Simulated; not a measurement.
Input (HF/STO-3G):

Input:
```yaml
crystal:
  periodic: [false, false, false]
  atoms:
    - {symbol: C, position_ang: [1.54950300, 0.03541400, -0.03666900]}
    - {symbol: C, position_ang: [0.07274300, 0.11773600, 0.06451600]}
    - {symbol: C, position_ang: [-0.96170200, 0.80437000, 0.49431800]}
    - {symbol: C, position_ang: [-1.13702000, -0.61306400, -0.30811000]}
    - {symbol: H, position_ang: [1.94832700, -0.87013100, 0.44491600]}
    - {symbol: H, position_ang: [1.89228500, 0.00110100, -1.08181000]}
    - {symbol: H, position_ang: [2.02253800, 0.90412700, 0.44170100]}
    - {symbol: H, position_ang: [-1.47315800, -1.50156500, 0.24513700]}
    - {symbol: H, position_ang: [-1.53113500, -0.60026800, -1.33427500]}
basis:
  gaussian:
    orbitals: STO-3G
hamiltonian:
  xc: {name: HF}
total_charge: -1
relax: {f_tol: 0.003, max_steps: 120}
```

From the output:

```
reference -4141.75998203 eV, -152.2068719537 hartree; 15, 15 occupied and 10, 10 virtual orbitals, 377 factors
relax step   1: F+E_penalty+E_count = -4141.75998203 eV  Δ(F+E_penalty+E_count) = +0.000e0 eV  max|allowed force component| = 1.312e0 eV/Å  Δτ_max = 0.0000 Å  (32 SCF iters, accepted)
these checks for a lower state are left out or cut short: starts, cluster_reference, orbital_swaps, neighbouring_geometries, increment
integrals: 0.00 GiB planned
377 factors; integrals over basis functions are off by at most 1.1e-5 eV
mean field: 0.05 GiB planned
mean field evaluation 16: about -4141.8171 eV, gradient 1.2e-4 eV
mean field -4141.81706966 eV, -152.2089698857 hartree, gradient 2.0e-5 eV, S^2 0.000000; 0 other end points of the search recorded, 0 dependent functions left out
the calculation of the forces begins
reference -4141.81706966 eV, -152.2089698857 hartree; 15, 15 occupied and 10, 10 virtual orbitals, 377 factors
relax step   2: F+E_penalty+E_count = -4141.81706966 eV  Δ(F+E_penalty+E_count) = -5.709e-2 eV  max|allowed force component| = 3.337e-1 eV/Å  Δτ_max = 0.0447 Å  (27 SCF iters, accepted)
these checks for a lower state are left out or cut short: starts, cluster_reference, orbital_swaps, neighbouring_geometries, increment
integrals: 0.00 GiB planned
377 factors; integrals over basis functions are off by at most 1.1e-5 eV
mean field: 0.05 GiB planned
mean field -4141.82617750 eV, -152.2093045927 hartree, gradient 1.9e-5 eV, S^2 0.000000; 0 other end points of the search recorded, 0 dependent functions left out
the calculation of the forces begins
reference -4141.82617750 eV, -152.2093045927 hartree; 15, 15 occupied and 10, 10 virtual orbitals, 377 factors
relax step   3: F+E_penalty+E_count = -4141.82617750 eV  Δ(F+E_penalty+E_count) = -9.108e-3 eV  max|allowed force component| = 1.317e-1 eV/Å  Δτ_max = 0.0165 Å  (26 SCF iters, accepted)
these checks for a lower state are left out or cut short: starts, cluster_reference, orbital_swaps, neighbouring_geometries, increment
integrals: 0.00 GiB planned
377 factors; integrals over basis functions are off by at most 1.1e-5 eV
mean field: 0.05 GiB planned
mean field evaluation 32: about -4141.8229 eV, gradient 1.4e-4 eV
mean field -4141.82294724 eV, -152.2091858827 hartree, gradient 2.0e-5 eV, S^2 0.000000; 0 other end points of the search recorded, 0 dependent functions left out
the calculation of the forces begins
reference -4141.82294724 eV, -152.2091858827 hartree; 15, 15 occupied and 10, 10 virtual orbitals, 377 factors
relax step   4: F+E_penalty+E_count = -4141.82294724 eV  Δ(F+E_penalty+E_count) = +3.230e-3 eV  max|allowed force component| = 3.944e-1 eV/Å  Δτ_max = 0.0250 Å  (27 SCF iters, rejected (line search))
these checks for a lower state are left out or cut short: starts, cluster_reference, orbital_swaps, neighbouring_geometries, increment
integrals: 0.00 GiB planned
377 factors; integrals over basis functions are off by at most 1.1e-5 eV
mean field: 0.05 GiB planned
mean field -4141.82786625 eV, -152.2093666528 hartree, gradient 2.0e-5 eV, S^2 0.000000; 0 other end points of the search recorded, 0 dependent functions left out
the calculation of the forces begins
reference -4141.82786625 eV, -152.2093666528 hartree; 15, 15 occupied and 10, 10 virtual orbitals, 377 factors
relax step   5: F+E_penalty+E_count = -4141.82786625 eV  Δ(F+E_penalty+E_count) = -1.689e-3 eV  max|allowed force component| = 1.830e-2 eV/Å  Δτ_max = 0.0119 Å  (27 SCF iters, accepted)
these checks for a lower state are left out or cut short: starts, cluster_reference, orbital_swaps, neighbouring_geometries, increment
integrals: 0.00 GiB planned
377 factors; integrals over basis functions are off by at most 1.1e-5 eV
mean field: 0.05 GiB planned
mean field -4141.82788445 eV, -152.2093673217 hartree, gradient 2.1e-5 eV, S^2 0.000000; 0 other end points of the search recorded, 0 dependent functions left out
the calculation of the forces begins
reference -4141.82788445 eV, -152.2093673217 hartree; 15, 15 occupied and 10, 10 virtual orbitals, 377 factors
relax step   6: F+E_penalty+E_count = -4141.82788445 eV  Δ(F+E_penalty+E_count) = -1.820e-5 eV  max|allowed force component| = 4.735e-3 eV/Å  Δτ_max = 0.0014 Å  (28 SCF iters, accepted)
these checks for a lower state are left out or cut short: starts, cluster_reference, orbital_swaps, neighbouring_geometries, increment
integrals: 0.00 GiB planned
377 factors; integrals over basis functions are off by at most 1.1e-5 eV
mean field: 0.05 GiB planned
mean field -4141.82788561 eV, -152.2093673646 hartree, gradient 2.1e-5 eV, S^2 0.000000; 0 other end points of the search recorded, 0 dependent functions left out
the calculation of the forces begins
reference -4141.82788561 eV, -152.2093673646 hartree; 15, 15 occupied and 10, 10 virtual orbitals, 377 factors
relax step   7: F+E_penalty+E_count = -4141.82788561 eV  Δ(F+E_penalty+E_count) = -1.166e-6 eV  max|allowed force component| = 4.460e-4 eV/Å  Δτ_max = 0.0003 Å  (27 SCF iters, accepted)
integrals: 0.00 GiB planned
377 factors; integrals over basis functions are off by at most 1.1e-5 eV
mean field: 0.05 GiB planned
mean field evaluation 64: about -4141.8279 eV, gradient 1.4e-4 eV
mean field -4141.82788561 eV, -152.2093673646 hartree, gradient 2.1e-5 eV, S^2 0.000000; 1 other end points of the search recorded, 0 dependent functions left out
the calculation of the forces begins
reference -4141.82788561 eV, -152.2093673646 hartree; 15, 15 occupied and 10, 10 virtual orbitals, 377 factors
Total energy: -4141.82788561 eV, -152.2093673646 hartree
Atom 0 at     1.547689     0.030394    -0.039467 Å, force     0.000296    -0.000087    -0.000060 eV/Å
Atom 1 at     0.053581     0.145532     0.081081 Å, force    -0.000383     0.000255     0.000160 eV/Å
Atom 2 at    -1.008271     0.795082     0.490727 Å, force     0.000204    -0.000030    -0.000025 eV/Å
Atom 3 at    -1.142972    -0.586390    -0.292670 Å, force    -0.000178    -0.000446    -0.000248 eV/Å
Atom 4 at     1.944775    -0.868703     0.438654 Å, force    -0.000080    -0.000073    -0.000029 eV/Å
Atom 5 at     1.889132    -0.003669    -1.077209 Å, force    -0.000080    -0.000065    -0.000044 eV/Å
Atom 6 at     2.048558     0.878829     0.426310 Å, force     0.000002     0.000155     0.000088 eV/Å
Atom 7 at    -1.446630    -1.498565     0.225502 Å, force     0.000105     0.000228    -0.000066 eV/Å
Atom 8 at    -1.503480    -0.614790    -1.323205 Å, force     0.000115     0.000063     0.000224 eV/Å
Dipole moment:     0.790292    -0.296312    -0.198101 e Å
```

The dipole moment of an ion depends on the origin.

The geometry given is a B3LYP-D3(BJ)/def2-TZVP minimum.
